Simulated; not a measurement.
Species: Am72+. Configuration: [Ar] 3d5 (the NIST ground configuration).

Calculated with a radial shooting solver on a logarithmic mesh with Libxc functionals: non-relativistic Kohn-Sham, TPSS, spin-polarised, spherical densities, point nucleus; open shells are filled with parallel spins first (spin-orbit coupling, left out, can overturn this in heavy ions); meta-GGA in the generalised Kohn-Sham scheme; relativity is left out, which matters for an element this heavy.

Energy parts (hartree):
| part | energy |
|---|---|
| total | -22128.0822 |
| kinetic | 22126.8714 |
| electron-nucleus | -46578.4401 |
| Hartree | 2576.1372 |
| exchange-correlation | -252.6508 |

Orbitals (lengths in bohr, moments of r in powers of bohr):
1s up: occ. 1; eigenvalue (hartree) -4149.122; <1/r> 94.46
1s down: occ. 1; eigenvalue (hartree) -4149.120; <1/r> 94.46
2s up: occ. 1; eigenvalue (hartree) -884.9059; <1/r> 22.56
2s down: occ. 1; eigenvalue (hartree) -883.5602; <1/r> 22.59
2p up: occ. 3; eigenvalue (hartree) -864.5483; <1/r> 22.57
2p down: occ. 3; eigenvalue (hartree) -863.5688; <1/r> 22.59
3s up: occ. 1; eigenvalue (hartree) -350.6132; <1/r> 9.371
3s down: occ. 1; eigenvalue (hartree) -349.4294; <1/r> 9.340
3p up: occ. 3; eigenvalue (hartree) -341.8589; <1/r> 9.326
3p down: occ. 3; eigenvalue (hartree) -340.4923; <1/r> 9.293
3d up: occ. 5; eigenvalue (hartree) -327.0902; <1/r> 9.232
3d down: occ. 0; eigenvalue (hartree) -325.2172; <1/r> 9.212

The highest occupied level is 3d up at -8900.6 eV. Summed over all electrons, <r^2> = 0.3360 bohr^2, which gives a Langevin (diamagnetic) susceptibility term of -0.266 x 10^-6 cm^3/mol. The electron density at the nucleus is 6.172e+05 e/bohr^3. Virial ratio -V/T = 2.00005. The spin density at the nucleus is -27.20 e/bohr^3 (1s -1.30, 2s -86.19, 3s 60.29). The density falls to 0.001 e/bohr^3 at r = 0.49 bohr. For comparison, the ionisation energy in NIST's Atomic Spectra Database is 8950 eV (theoretical). In exact Kohn-Sham theory the highest level is minus the ionisation energy; the functional's error, spin-orbit coupling or QED terms that a run lacks, the filling of open shells and the uncertainty of a tabulated value can all part the two.

The calculation behind this took 0.1 s of wall time on one thread (processor not recorded).
